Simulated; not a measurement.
Reactions of BClH5NSi, SMILES `B[SiH](N)Cl`.

Calculated with an electronic-structure code (gas phase, PBE0-D4/def2-TZVP geometries, no zero-point term in ΔE). CBS: MP2 limit from def2 TZ/QZ plus the TZ coupled-cluster correction, frozen cores. This one scheme is used for every species. Functionals use def2-TZVPP. Each species was taken in one conformer, which may not be the lowest. Close contacts that the SMILES don't draw, and that count in the energies: Cl···B 2.18 Å in `B[SiH](N)Cl`.

```tsv
reaction	CCSD(T)/CBS(def2) (kJ/mol)
`B[SiH](N)Cl` + H–F → `N[SiH](F)Cl` + BH₃	-173
`B[SiH](N)Cl` + NH₃ → `N[SiH](N)Cl` + BH₃	?
`B[SiH](N)Cl` + H₂S → `N[SiH](S)Cl` + BH₃	-89
`B[SiH](N)Cl` + `N[SiH2]N` → `N[SiH2]N[SiH](N)Cl` + BH₃	-108
```

**Question.** Fill in the missing values. (An estimate is asked.)

**Answer.** The program gave: `B[SiH](N)Cl` + NH₃ → `N[SiH](N)Cl` + BH₃: -93.4 kJ/mol.

Largest T1 diagnostic: 0.012, for `B[SiH](N)Cl`.

Wall-clock times of runs on species here: PBE0-D4/def2-TZVP vibrational analysis (9 runs), 1.2 s to 2.4 min each. They ran on 2 threads of various AMD EPYC and Arm Neoverse processors (where recorded). Some shared hosts; development build.
